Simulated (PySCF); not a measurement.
Computed properties of Ga(H)2(Cl)(OH2) (ClGaH₄O), SMILES O.[Cl][GaH2] (of its parts, which are bonded in the computed structure), neutral, multiplicity 1

Ga(H)2(Cl)(OH2) (ClGaH4O), SMILES O.[Cl][GaH2] (of its parts, which are bonded in the computed structure), neutral, multiplicity 1. Coordinates come from a ωB97X-D3(BJ)/def2-SVP optimisation. The values are those of a single conformer. All values are computed for the isolated molecule unless a solvent is named; none is compared with measurement here.

**Structure.** All 15 harmonic modes at ωB97X-D3(BJ)/def2-SVP (PySCF) are real, so it is a minimum.

**Vibrations.** The strongest infrared lines (harmonic, unscaled, degenerate partners summed) lie at 588 cm⁻¹ (310 km/mol, H 83 %, O 14 %), 2017 cm⁻¹ (206 km/mol, H 99 %), 770 cm⁻¹ (201 km/mol, H 97 %). The softest mode is at 154 cm⁻¹ and the zero-point energy is 25.8 kcal/mol.

**Electronic structure.** CAM-B3LYP/def2-TZVPD (PySCF) places the frontier levels at -9.37 and -0.26 eV, a gap of 9.11 eV, and gives a dipole moment of 3.68 D and a mean polarisability of 53.6 bohr³.

**Excitations.** TDA-PBE0/def2-SVPD (PySCF) has S1 at 6.10 eV (203 nm, f = 0.002, weak); the most intense of the 10 singlets computed lies at 7.59 eV (f = 0.09). T1 (TDA) is at 5.85 eV, 0.25 eV under S1. No vertical singlet excitation falls in the visible range (under 3.1 eV).

**NMR.** GIAO shifts at B3LYP/pcSseg-1 (PySCF) (non-relativistic, atoms alike by connectivity averaged): ¹H from 3.1 to 5.3 ppm against TMS. Without spin–orbit terms, shifts of atoms bonded to Cl or Br come out too high.
